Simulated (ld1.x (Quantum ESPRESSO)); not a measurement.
## Pseudopotential generation for molybdenum: PAW, PBEsol, fully relativistic.

* Element: molybdenum
* Generator: ld1.x (Quantum ESPRESSO) 7.5
* Type: PAW
* Functional: PBEsol
* Relativity: fully relativistic
* Frozen core: [Ar] 3d10
* Valence charge: 14
* Reference configuration: 4s2 4p6 4d5 5s1 5p0
* Partial waves: 4s (bound): rcut 1.45, rcutus 1.85 bohr; 5s (bound): rcut 1.45, rcutus 1.85 bohr; 4p (bound): rcut 1.75, rcutus 2.05 bohr; 5p (bound, empty): rcut 1.75, rcutus 2.05 bohr; 4d (bound): rcut 0.45, rcutus 0.55 bohr; 4d channel at 0.8 Ry: rcut 0.45, rcutus 0.55 bohr
* Local potential: all-electron potential smoothed inside 0.45 bohr (lloc = -1)
* Core correction: a·sin(br)/r model core, default radius (ld1.x builds one for every PAW set, though the input has nlcc=.false.)
* Augmentation charge: PSQ, inside the norm-conserving radii

Open shells are filled in proportion to 2j + 1 (rel_dist='average').

(1) Is a potential produced?

Answers

(1) No. ld1.x (Quantum ESPRESSO) 7.5 stopped with "compute_chi: chi too large beyond r_c": the function χ = (ε − T − V_loc)φ does not vanish beyond the cutoff radius.

Timing: the calculation behind this lasted 0.18 s of wall time on one thread (processor not recorded).
